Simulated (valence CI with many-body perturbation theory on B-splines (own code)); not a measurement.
**Lv11+: E2, M1 decay**

Method: configuration interaction combined with many-body perturbation theory (CI+MBPT): five valence electrons over a frozen Dirac-Fock core [Rn] 5f14, a basis of 7 s, 7 p, 8 d, 6 f, 4 g, 1 h functions for each j, with the one-electron correlation potential Σ1, the two-electron term Σ2, the three-electron term Σ3, Breit, model QED; selected CI, second order for the rest, scaled by the run's own slope (own B-spline code, finite nucleus).

No measured levels were compared; by estimate terms of the open shell hold to 2 to 4 % of their energy, and close levels can change places. Core correlation moves these levels by up to 17000 cm⁻¹, and in measured spectra 5 to 20 % of such shifts remained as error; rates that hang on mixing are uncertain with them. Among the levels kept, up to 610 cm⁻¹ of a level comes from second order outside the variational space, and about a tenth of that is noise between levels of different J, which matters for small intervals. Only levels of the ground parity were solved; by the run's estimate the other parity begins above the list, which can be wrong where configurations are misplaced. The start configuration was taken from a lighter ion of the sequence.

Lines 51 to 100 of 120 in falling wavelength, among levels below 30.966 eV, chosen from the decays that carry over 1 % of a level's rate. Wavelengths and rates use the calculated energies, so an error of 2000 cm⁻¹ moves a line at 178.4 nm by 3.6 % and its rate by three times that or more. Electric multipoles are in the length gauge, E1 and E2 with the static RPA response of the core. Weak lines are less certain than strong ones. Lines between different terms over intervals too small for the method are left out, as are lines whose strength nearly cancels.

Levels are named by their leading jj configuration (3d3/2^4 stands for four electrons in 3d with j = 3/2), which in mixed levels can hold well under half, so a name can repeat and another be missing. Letters in brackets count levels of one name in rising energy.

```tsv
λ vac (nm)	Upper	Lower	Type	A (s⁻¹)	Branch %
179.0	(6d3/2^2 6d5/2^3) J=5/2 [a]	(6d3/2^3 6d5/2^2) J=5/2 [a]	M1	6.33e+03	91.5
178.4	(6d3/2^3 6d5/2^2) J=7/2 [a]	(6d3/2^4 6d5/2) J=5/2	M1	1.53e+03	98.0
175.1	(6d3/2^2 6d5/2^3) J=3/2 [b]	(6d3/2^3 6d5/2^2) J=7/2 [b]	E2	2.67e+01	1.3
174.8	(6d3/2 6d5/2^4) J=7/2 [a]	(6d3/2^2 6d5/2^3) J=5/2 [b]	M1	1.31e+03	16.2
174.5	(6d3/2^3 6d5/2^2) J=3/2 [a]	(6d3/2^4 6d5/2) J=5/2	M1	3.58e+03	100.0
174.0	(6d3/2^2 6d5/2^3) J=13/2	(6d3/2^3 6d5/2^2) J=11/2	M1	5.32e+02	98.6
169.8	(6d3/2^2 6d5/2^3) J=3/2 [a]	(6d3/2^3 6d5/2^2) J=3/2 [a]	M1	3.09e+03	44.4
169.4	(6d3/2 6d5/2^4) J=5/2 [a]	(6d3/2^2 6d5/2^3) J=7/2 [a]	M1	1.08e+03	10.7
167.8	(6d3/2^2 6d5/2^3) J=5/2 [b]	(6d3/2^3 6d5/2^2) J=3/2 [a]	M1	5.36e+02	14.6
166.9	(6d3/2^2 6d5/2^3) J=7/2 [b]	(6d3/2^3 6d5/2^2) J=5/2 [b]	M1	3.94e+01	2.9
164.3	(6d3/2^2 6d5/2^3) J=5/2 [b]	(6d3/2^3 6d5/2^2) J=7/2 [a]	M1	1.13e+03	30.9
163.1	(6d3/2^2 6d5/2^3) J=3/2 [b]	(6d3/2^3 6d5/2^2) J=1/2	M1	3.58e+02	16.8
162.4	(6d3/2^2 6d5/2^3) J=5/2 [c]	(6d3/2^3 6d5/2^2) J=5/2 [b]	M1	1.22e+02	2.5
162.0	(6d3/2^2 6d5/2^3) J=9/2 [b]	(6d3/2^3 6d5/2^2) J=9/2	M1	2.76e+03	55.7
161.8	(6d3/2^2 6d5/2^3) J=5/2 [d]	(6d3/2^2 6d5/2^3) J=5/2 [a]	M1	1.47e+03	27.0
161.4	(6d3/2^2 6d5/2^3) J=7/2 [b]	(6d3/2^3 6d5/2^2) J=9/2	M1	8.43e+02	62.7
158.6	(6d3/2 6d5/2^4) J=7/2 [a]	(6d3/2^2 6d5/2^3) J=9/2 [a]	M1	2.75e+03	34.1
158.3	(6d3/2^2 6d5/2^3) J=7/2 [c]	(6d3/2^3 6d5/2^2) J=7/2 [b]	M1	1.14e+03	42.2
157.7	(6d3/2^2 6d5/2^3) J=3/2 [b]	(6d3/2^3 6d5/2^2) J=5/2 [b]	M1	6.95e+02	32.6
157.1	(6d3/2^3 6d5/2^2) J=9/2	(6d3/2^4 6d5/2) J=5/2	E2	6.14e+00	53.8
154.7	(6d3/2^2 6d5/2^3) J=7/2 [a]	(6d3/2^3 6d5/2^2) J=5/2 [a]	M1	8.76e+02	24.1
152.7	(6d3/2^2 6d5/2^3) J=9/2 [b]	(6d3/2^3 6d5/2^2) J=11/2	M1	8.92e+02	18.0
152.2	(6d3/2^3 6d5/2^2) J=5/2 [b]	(6d3/2^4 6d5/2) J=5/2	M1	5.67e+01	27.0
152.2	(6d3/2^3 6d5/2^2) J=5/2 [b]	(6d3/2^4 6d5/2) J=5/2	E2	3.24e+01	15.5
151.9	(6d3/2^2 6d5/2^3) J=1/2 [b]	(6d3/2^3 6d5/2^2) J=1/2	M1	1.55e+03	37.5
149.3	(6d3/2 6d5/2^4) J=7/2 [a]	(6d3/2^2 6d5/2^3) J=7/2 [a]	M1	2.32e+03	28.8
147.5	(6d3/2^3 6d5/2^2) J=1/2	(6d3/2^4 6d5/2) J=5/2	E2	1.07e+00	3.6
147.5	(6d3/2 6d5/2^4) J=5/2 [a]	(6d3/2^2 6d5/2^3) J=5/2 [a]	M1	7.50e+03	73.9
144.2	(6d3/2^2 6d5/2^3) J=9/2 [b]	(6d3/2^3 6d5/2^2) J=7/2 [a]	M1	8.75e+02	17.7
144.0	(6d3/2^2 6d5/2^3) J=7/2 [c]	(6d3/2^3 6d5/2^2) J=5/2 [b]	M1	5.48e+02	20.3
143.7	(6d3/2^2 6d5/2^3) J=7/2 [b]	(6d3/2^3 6d5/2^2) J=7/2 [a]	M1	4.55e+01	3.4
142.9	(6d3/2^2 6d5/2^3) J=5/2 [c]	(6d3/2^3 6d5/2^2) J=3/2 [a]	M1	7.14e+02	14.8
142.3	(6d3/2^2 6d5/2^3) J=3/2 [c]	(6d3/2^3 6d5/2^2) J=3/2 [b]	M1	6.12e+02	29.6
140.4	(6d3/2^2 6d5/2^3) J=5/2 [c]	(6d3/2^3 6d5/2^2) J=7/2 [a]	M1	1.92e+03	39.9
139.9	(6d3/2^2 6d5/2^3) J=7/2 [c]	(6d3/2^3 6d5/2^2) J=9/2	M1	9.07e+02	33.6
139.3	(6d3/2^2 6d5/2^3) J=3/2 [b]	(6d3/2^3 6d5/2^2) J=3/2 [a]	M1	8.01e+02	37.5
138.9	(6d3/2^3 6d5/2^2) J=7/2 [b]	(6d3/2^4 6d5/2) J=5/2	M1	6.20e+01	84.7
138.1	(6d3/2^2 6d5/2^3) J=9/2 [c]	(6d3/2^3 6d5/2^2) J=7/2 [b]	M1	1.07e+03	65.7
136.9	(6d3/2^2 6d5/2^3) J=5/2 [d]	(6d3/2^3 6d5/2^2) J=3/2 [b]	M1	8.11e+02	14.9
135.7	(6d3/2^2 6d5/2^3) J=3/2 [a]	(6d3/2^3 6d5/2^2) J=5/2 [a]	M1	2.21e+03	31.7
132.1	(6d3/2 6d5/2^4) J=7/2 [a]	(6d3/2^2 6d5/2^3) J=5/2 [a]	M1	3.66e+02	4.5
131.0	(6d3/2^2 6d5/2^3) J=1/2 [b]	(6d3/2^3 6d5/2^2) J=3/2 [a]	M1	2.27e+03	55.0
126.5	(6d3/2 6d5/2^4) J=5/2 [a]	(6d3/2^3 6d5/2^2) J=3/2 [b]	M1	2.44e+02	2.4
123.8	(6d3/2^2 6d5/2^3) J=9/2 [c]	(6d3/2^3 6d5/2^2) J=9/2	E2	3.02e+01	1.8
120.3	(6d3/2^2 6d5/2^3) J=7/2 [b]	(6d3/2^3 6d5/2^2) J=5/2 [a]	M1	2.18e+01	1.6
118.3	(6d3/2^2 6d5/2^3) J=9/2 [c]	(6d3/2^3 6d5/2^2) J=11/2	M1	2.93e+02	17.9
117.1	(6d3/2^2 6d5/2^3) J=3/2 [c]	(6d3/2^3 6d5/2^2) J=7/2 [b]	E2	9.86e+01	4.8
115.5	(6d3/2^2 6d5/2^3) J=3/2 [b]	(6d3/2^3 6d5/2^2) J=5/2 [a]	M1	1.69e+02	7.9
114.8	(6d3/2^3 6d5/2^2) J=3/2 [b]	(6d3/2^4 6d5/2) J=5/2	M1	3.96e+02	68.8
114.8	(6d3/2^3 6d5/2^2) J=3/2 [b]	(6d3/2^4 6d5/2) J=5/2	E2	4.29e+01	7.5
```

Timing: the run behind this took 12 min on one thread of Intel Xeon at 2.3 GHz. The host was shared, so the time is rough.
